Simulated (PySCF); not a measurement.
Cost against size for one kind of job: PySCF, GIAO PBE0/pcSseg-1 NMR shielding, non-relativistic, gas phase; work: shieldings, charges and field gradients. Hardware: one thread, Arm Neoverse V1, shared host. Times come from a shared host and carry two figures at best.

```csv
species (SMILES),atoms,electrons,basis functions,SCF cycles,wall time
F[C@@H](Cl)Br,5,68,104,12,7.1 s
C=CSCC,13,48,132,14,11 s
CCN([SiH3])[SiH3],16,58,154,12,19 s
[F][AlH2-][N+]#CC=C(F)F,11,68,158,15,21 s
Brc1ccccc1,12,76,168,11,29 s
C=C=C(C)CCCC,22,62,206,14,34 s
C/C=C/[CH2][GaH][N]([SiH3])[SiH3],22,104,244,12,62 s
C=C(C)P(C)C(C)(C)C,26,80,245,14,61 s
C=CC[P@@](C)(=CC)CC,26,80,245,14,?
```

Problem. Estimate the withheld figures.

Solution. `C=CC[P@@](C)(=CC)CC`: 67 s.

Problem. With all rows, how does the wall time grow with the number of basis functions N?

Solution. A straight line through log(time) against log(N) has slope 2.6 between N = 104 and 245, and the rows scatter about it by a factor of about 1.1 (standard error of the fit). This is a fit to these rows, whose iteration counts differ, not the method's formal scaling.
